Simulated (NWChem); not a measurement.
```csv
,SMILES,formula,geometry optimised at
A,O[Te][SeH],H2TeSeO,PBE-D3(BJ)/def2-SVP
B,FC(=C=C(F)F)F,C3F4,PBE-D3(BJ)/def2-SVP
C,C[O][Cd][F],CH3CdFO,PBE0/def2-SVP
D,OCB(O)F,CH4BFO2,PBE0/def2-SVP
```

Problem. Rank by dipole moment, lowest first, as NWChem gives it at PBE/def2-SVP; def2 core potentials past Kr. Flexible species stand in one conformer each, which need not be the lowest.

Solution. B (0.00 D), A (0.90 D), C (1.72 D), D (2.37 D)
